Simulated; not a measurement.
A set of 12 reactions (substitution), with CCSD(T)/CBS values in kJ/mol:

```csv
reaction,ΔE
`C=C[SiH2]Br` + `C[SiH2][TeH]` → `C=C[Te][SiH2]C` + `[SiH3]Br`,37.5
`CCC(CC)CC` + `N[AsH2]` → `CC[AsH]N` + `CCCCC`,-20.2
`CNCSC` + `C=N` → `C=NCNC` + CH₃SH,0.2
`C=C[Si](O)(O)C=C` + `O=CO` → `C=COC=O` + `C=C[SiH](O)O`,85.5
`CCCC(C(C)=O)C(C)=O` + HBr → `CCBr` + `CC(=O)C(C)C(C)=O`,7.5
`CC[Si]CC` + `C=C(O)Cl` → `C=C(Cl)OCC` + `CC[SiH]`,59.9
`CC(I)CF` + `CNBN` → `CN(C)BN` + `FCCI`,27.7
`BBC[SiH3]` + `[OH][AlH2]` → `[AlH2][O]C[SiH3]` + `BB`,136.3
`CCCCCCCCCCCC` + HBr → `CCCCBr` + `CCCCCCCC`,0.0
`CC(N)O` + HCl → `CC(O)Cl` + NH₃,-2.4
`CC(F)(F)CC(F)F` + CH₃OH → `COC(C)(F)F` + `CC(F)F`,-9.9
`CNC(C)F` + `C#CO` → `C#COC(C)F` + CH₃NH₂,30.1
```

Isolated molecules relaxed with PBE0-D4/def2-TZVP; ΔE leaves out vibrations. CCSD(T)/CBS is the MP2 limit (def2-TZVPP, def2-QZVPP) plus CCSD(T) − MP2 in def2-TZVPP, frozen cores. This one scheme is used for every species. DFT in def2-TZVPP. Elements past krypton have def2 core potentials. For As, Br, I, Te outer-core shells are correlated without core-valence functions, which leaves a few kJ/mol of doubt a bond. Scalar relativity is left out up to krypton. One conformer a species, not always the lowest.

Task: Give the mean, mean absolute and largest difference (level minus CCSD(T)/CBS, kJ/mol) for: PBE-D4, r2SCAN-D4, PBE0-D4, ωB97X-V, r2SCAN, PBE0, HF/def2-TZVPP, SCS-MP2/def2-TZVPP, CCSD/def2-TZVPP, CCSD(T)/def2-TZVPP, MP2/def2-QZVPP, SCS-MP2/def2-QZVPP, MP2/CBS(def2), CCSD/CBS(def2). (Best estimate.)

Result: The calculation gave: 
```json
{"level": "PBE-D4", "mean": "-2.7", "mean absolute": "3.2", "largest": "-6.8"}
{"level": "r2SCAN-D4", "mean": "-2.6", "mean absolute": "3.3", "largest": "-9.7"}
{"level": "PBE0-D4", "mean": "-0.8", "mean absolute": "2.0", "largest": "-5.3"}
{"level": "ωB97X-V", "mean": "-2.0", "mean absolute": "3.7", "largest": "-10.5"}
{"level": "r2SCAN", "mean": "-3.8", "mean absolute": "4.7", "largest": "-10.5"}
{"level": "PBE0", "mean": "-3.5", "mean absolute": "4.6", "largest": "-13.4"}
{"level": "HF/def2-TZVPP", "mean": "-9.5", "mean absolute": "12.6", "largest": "-23.7"}
{"level": "SCS-MP2/def2-TZVPP", "mean": "-2.3", "mean absolute": "2.6", "largest": "-4.2"}
{"level": "CCSD/def2-TZVPP", "mean": "-1.0", "mean absolute": "2.9", "largest": "5.7"}
{"level": "CCSD(T)/def2-TZVPP", "mean": "-0.6", "mean absolute": "2.3", "largest": "-3.8"}
{"level": "MP2/def2-QZVPP", "mean": "1.1", "mean absolute": "2.5", "largest": "7.8"}
{"level": "SCS-MP2/def2-QZVPP", "mean": "-1.9", "mean absolute": "1.9", "largest": "-5.5"}
{"level": "MP2/CBS(def2)", "mean": "1.4", "mean absolute": "3.5", "largest": "9.1"}
{"level": "CCSD/CBS(def2)", "mean": "-0.4", "mean absolute": "1.3", "largest": "3.0"}
```

The largest T1 diagnostic in the set is 0.016, for `O=CO` (customary mark 0.02).

CCSD(T)/CBS is a level of theory with its own doubt, and the functionals carry their triple-zeta basis error, so these figures describe this set and don't rank the functionals.

Wall-clock times of runs on species here (2 to 38 atoms): PBE-D4/def2-TZVPP single point (47 runs), 0.25 to 14 s each on 2 to 11 threads, plus one NVIDIA H100 GPU for 11 of the runs; r2SCAN-D4/def2-TZVPP single point (47 runs), 0.6 to 13 s each on 2 to 11 threads, plus one NVIDIA H100 GPU for 11 of the runs; wB97X-V/def2-TZVPP single point (47 runs), 0.6 to 19 s each on 2 to 11 threads, plus one NVIDIA H100 GPU for 11 of the runs; PBE0-D4/def2-TZVP relaxation (47 runs), 0.65 to 76 s each on 2 to 11 threads, plus one NVIDIA H100 GPU for 11 of the runs; CCSD(T)/def2-QZVPP single point (10 runs), 0.95 s to 8 min each on 2 to 4 threads; PBE0-D4/def2-TZVP vibrational analysis (32 runs), 1.5 s to 4.3 min each on 2 to 4 threads, plus one NVIDIA H100 GPU for 3 of the runs. They ran on various AMD EPYC, Arm Neoverse and Intel Xeon processors (where recorded). Some hosts and some GPUs were shared, and the program was a development build.
